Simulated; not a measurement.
`O[SiH2][SiH2][ZnH]` → `O[SiH2][Zn][SiH3]`  (isomerisation)

Program: an electronic-structure code. Geometries: PBE0-D4/def2-TZVP. ΔE: electronic, gas phase. CCSD(T)/CBS is the MP2 limit (def2-TZVPP, def2-QZVPP) plus CCSD(T) − MP2 in def2-TZVPP, frozen cores. Functionals use def2-TZVPP. B3LYP here is the variant with VWN-RPA as its local correlation; programs differ in this. Scalar relativity is left out up to krypton. Each species was taken in one conformer, which may not be the lowest.

```json
{"level": "PBE-D4", "ΔE (kcal/mol)": "-0.9", "difference from CCSD(T)/CBS": "0.8"}
{"level": "r2SCAN-D4", "ΔE (kcal/mol)": "-0.7", "difference from CCSD(T)/CBS": "1.0"}
{"level": "PBE0-D4", "ΔE (kcal/mol)": "-0.8", "difference from CCSD(T)/CBS": "0.9"}
{"level": "B3LYP-D4", "ΔE (kcal/mol)": "-1.6", "difference from CCSD(T)/CBS": "0.1"}
{"level": "ωB97X-V", "ΔE (kcal/mol)": "-1.1", "difference from CCSD(T)/CBS": "0.6"}
{"level": "ωB97M-V", "ΔE (kcal/mol)": "-2.0", "difference from CCSD(T)/CBS": "-0.3"}
{"level": "B2PLYP", "ΔE (kcal/mol)": "-2.1", "difference from CCSD(T)/CBS": "-0.4"}
{"level": "PBE", "ΔE (kcal/mol)": "-1.8", "difference from CCSD(T)/CBS": "-0.1"}
{"level": "r2SCAN", "ΔE (kcal/mol)": "-1.0", "difference from CCSD(T)/CBS": "0.7"}
{"level": "PBE0", "ΔE (kcal/mol)": "-1.5", "difference from CCSD(T)/CBS": "0.2"}
{"level": "B3LYP", "ΔE (kcal/mol)": "-3.0", "difference from CCSD(T)/CBS": "-1.3"}
{"level": "HF/def2-TZVPP", "ΔE (kcal/mol)": "-2.7", "difference from CCSD(T)/CBS": "-1.0"}
{"level": "MP2/def2-TZVPP", "ΔE (kcal/mol)": "-0.6", "difference from CCSD(T)/CBS": "1.1"}
{"level": "SCS-MP2/def2-TZVPP", "ΔE (kcal/mol)": "-1.1", "difference from CCSD(T)/CBS": "0.6"}
{"level": "CCSD/def2-TZVPP", "ΔE (kcal/mol)": "-1.0", "difference from CCSD(T)/CBS": "0.7"}
{"level": "CCSD(T)/def2-TZVPP", "ΔE (kcal/mol)": "-0.6", "difference from CCSD(T)/CBS": "1.1"}
{"level": "HF/def2-QZVPP", "ΔE (kcal/mol)": "-2.7", "difference from CCSD(T)/CBS": "-1.0"}
{"level": "MP2/def2-QZVPP", "ΔE (kcal/mol)": "-1.2", "difference from CCSD(T)/CBS": "0.5"}
{"level": "SCS-MP2/def2-QZVPP", "ΔE (kcal/mol)": "-1.7", "difference from CCSD(T)/CBS": "0.0"}
{"level": "HF/CBS(def2)", "ΔE (kcal/mol)": "-2.6", "difference from CCSD(T)/CBS": "-0.9"}
{"level": "MP2/CBS(def2)", "ΔE (kcal/mol)": "-1.6", "difference from CCSD(T)/CBS": "0.1"}
{"level": "CCSD/CBS(def2)", "ΔE (kcal/mol)": "-2.0", "difference from CCSD(T)/CBS": "-0.3"}
{"level": "CCSD(T)/CBS", "ΔE (kcal/mol)": "-1.7", "difference from CCSD(T)/CBS": "0"}
```

Largest T1 diagnostic among the species: 0.014.

In def2-TZVPP, CCSD(T) changes the Hartree–Fock value by +2.0 kcal/mol (the triples alone add +0.4 kcal/mol) and MP2 by +2.1 kcal/mol. The D4 term adds +1.4 kcal/mol with B3LYP and +0.8 kcal/mol with PBE0; it sums over pairs of atoms, weighted by their polarisabilities, and B3LYP, whose exchange is more repulsive, gets the larger term.

Wall-clock times of runs on species here (10 atoms): PBE-D4/def2-TZVPP single point (2 runs), 2.1 to 3.1 s each; PBE0-D4/def2-TZVPP single point (2 runs), 3.4 to 7 s each; B3LYP-D4/def2-TZVPP single point (2 runs), 5 to 8.5 s each; B97M-V/def2-TZVPP single point, 13 s; wB97M-V/def2-TZVPP single point (2 runs), 9.5 to 18 s each; PBE0-D4/def2-TZVP vibrational analysis, 3 min. They ran on 4 threads of Arm Neoverse V1 or Intel Xeon Platinum 8375C. The hosts were shared, and the program was a development build.
